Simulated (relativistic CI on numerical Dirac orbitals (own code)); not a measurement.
## Radial parameters of Rg51+

Method of calculation: Dirac-Coulomb-Breit CI, orbitals from a KLI potential per configuration, a model potential for QED, unscaled Slater integrals (own radial code, finite nucleus).

Slater integrals F^k, G^k are unscaled and averaged over j, outside the closed core [Kr]; ζ comes from projecting the Hamiltonian with its Breit term on Σ l·s of the shell.

- 4d10 4f13 5s: ζ(4f) = 82595, G^3(4f,5s) = 64646 cm⁻¹; <r>(4f) = 0.2436, <r^2>(4f) = 0.06771, <r>(5s) = 0.4213, <r^2>(5s) = 0.1985 (bohr units).
- 4d10 4f12 5s2: F^2(4f,4f) = 436210, F^4(4f,4f) = 285390, F^6(4f,4f) = 209050, ζ(4f) = 83595 cm⁻¹; <r>(4f) = 0.2425, <r^2>(4f) = 0.06705 (bohr units).
- 4d10 4f13 5p: ζ(4f) = 82744, F^2(4f,5p) = 179410, G^2(4f,5p) = 52957, G^4(4f,5p) = 50764, ζ(5p) = 1.4434e+06 cm⁻¹; <r>(4f) = 0.2435, <r^2>(4f) = 0.06764, <r>(5p) = 0.4594, <r^2>(5p) = 0.2375 (bohr units).

Averages of the first 10 configurations, taken without configuration mixing, which lowers the lowest level and can move excited configurations by several eV; other configurations of the list can lie among them:

```csv
Configuration,Parity,States,Average energy above the lowest level (eV)
4d10 4f14,even,1,0.1
4d10 4f13 5s,odd,28,410.7
4d10 4f12 5s2,even,91,838.1
4d10 4f13 5p,even,84,701.4
4d10 4f12 5s 5p,odd,1092,1124.4
4d9 4f14 5s,even,20,963.8
4d10 4f13 5d,odd,140,986.5
4d9 4f13 5s2,odd,140,1387.0
4d10 4f12 5s 5d,even,1820,1413.6
4d10 4f12 5p2,even,1365,1420.6
```

Run time: the run behind this needed 1.6 s of wall time on one thread (processor not recorded).
